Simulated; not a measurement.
`CC[SiH2]F` + PH₃ → `CC[SiH2]P` + H–F at 600 K and 1 bar (ligand exchange at the Si–F bond).

Gas-phase electronic energies from the program, PBE0-D4/def2-TZVP geometries. CBS: MP2 limit from def2 TZ/QZ plus the TZ coupled-cluster correction, frozen cores. This one scheme is used for every species. One conformer a species, not always the lowest.

```tsv
species	CCSD(T)/CBS energy (Eh)	H − E (kJ/mol)	S (J/(mol·K))
`CC[SiH2]F`	-469.26003	279.5	403.5
PH₃	-342.72256	86.3	240.2
`CC[SiH2]P`	-711.54406	330.7	453.9
H–F	-100.39570	42.3	194.0
```

H − E and S are ideal-gas, rigid-rotor, harmonic terms from PBE0-D4/def2-TZVP, for one conformer and one mirror image of each species. 1 Eh = 2625.50 kJ/mol, R = 8.31446 J/(mol·K).

Task: By hand: ΔE, ΔH, ΔS and ΔG.

Result: ΔE = (-711.54406) + (-100.39570) − (-469.26003) − (-342.72256) = 0.04283 Eh = 112.5 kJ/mol. Δ(H − E) = 330.7 + 42.3 − 279.5 − 86.3 = 7.2, so ΔH = 119.7 kJ/mol. ΔS = 453.9 + 194.0 − 403.5 − 240.2 = 4.2 J/(mol·K). ΔG = 119.7 − 600 × (4.2)/1000 = 117.2 kJ/mol.

Task: By hand: the equilibrium constant, and the temperature at which ΔG would vanish if ΔH and ΔS stayed fixed.

Result: log₁₀ K = −ΔG/(RT ln 10) = -10.2. ΔG = 0 at ΔH/ΔS = 28500 K, far beyond where these terms or the molecules hold.

The number of gas molecules stays the same, so ΔS is small and ΔH decides. A doubt of 5 kJ/mol in ΔE shifts log₁₀ K by 0.4 here. Other conformers and mirror images would add mixing entropy, several J/(mol·K) or more a flexible species. These are equilibria of isolated gas molecules and say nothing of rates. Largest T1 diagnostic: 0.013 (customary marks: 0.02 for closed shells, 0.045 for open ones).

Wall times of runs on species here (2 to 13 atoms): PBE0-D4/def2-TZVP relaxation (4 runs), 0.76 to 22 s each on 2 to 4 threads, plus one NVIDIA H100 GPU for one of the runs; PBE0-D4/def2-TZVP vibrational analysis (4 runs), 1.2 s to 2.8 min each on 2 to 4 threads, plus one NVIDIA H100 GPU for one of the runs. The processor was AMD EPYC 7R13 (where recorded). Some hosts and some GPUs were shared, and the program was a development build.
